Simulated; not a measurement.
`S=C[CH2][GeH3]` → `CC=S` + `[GeH2]` at 298.15 K and 1 bar (germylene formation by 1,1-elimination).

Program: an electronic-structure code. Geometries: PBE0-D4/def2-TZVP. ΔE: electronic, gas phase. CCSD(T)/CBS adds triple-zeta CCSD(T) − MP2 to the extrapolated MP2 energy (def2 sets, frozen cores). For Ge outer-core shells are correlated without core-valence functions, which leaves a few kJ/mol of doubt a bond. Scalar relativity is left out up to krypton. Each species was taken in one conformer, which may not be the lowest.

```tsv
species	CCSD(T)/CBS energy (Eh)	H − E (kJ/mol)	S (J/(mol·K))
`S=C[CH2][GeH3]`	-2553.57019	196.7	338.8
`CC=S`	-476.26007	153.8	272.4
`[GeH2]`	-2077.24753	38.7	220.4
```

H − E and S are ideal-gas, rigid-rotor, harmonic terms from PBE0-D4/def2-TZVP, for one conformer and one mirror image of each species. 1 Eh = 2625.50 kJ/mol, R = 8.31446 J/(mol·K).

**Question.** By hand: ΔE, ΔH, ΔS and ΔG.

**Answer.** ΔE = (-476.26007) + (-2077.24753) − (-2553.57019) = 0.06259 Eh = 164.3 kJ/mol. Δ(H − E) = 153.8 + 38.7 − 196.7 = -4.2, so ΔH = 160.1 kJ/mol. ΔS = 272.4 + 220.4 − 338.8 = 154.0 J/(mol·K). ΔG = 160.1 − 298.15 × (154.0)/1000 = 114.2 kJ/mol.

**Question.** By hand: the equilibrium constant, and the temperature at which ΔG would vanish if ΔH and ΔS stayed fixed.

**Answer.** log₁₀ K = −ΔG/(RT ln 10) = -20.0. ΔG = 0 at ΔH/ΔS = 1040 K.

The number of gas molecules changes by +1, which sets the sign of ΔS. A doubt of 5 kJ/mol in ΔE shifts log₁₀ K by 0.9 here. Other conformers and mirror images would add mixing entropy, several J/(mol·K) or more a flexible species. These are equilibria of isolated gas molecules and say nothing of rates. Largest T1 diagnostic: 0.016 (customary marks: 0.02 for closed shells, 0.045 for open ones).

Wall times of runs on species here (3 to 10 atoms): PBE0-D4/def2-TZVP relaxation (3 runs), 2.7 to 41 s each; PBE0-D4/def2-TZVP vibrational analysis (3 runs), 3 s to 2 min each. They ran on 2 to 4 threads of Arm Neoverse N1 or Arm Neoverse V1 (where recorded). Some hosts were shared with other jobs. The program was a development build.
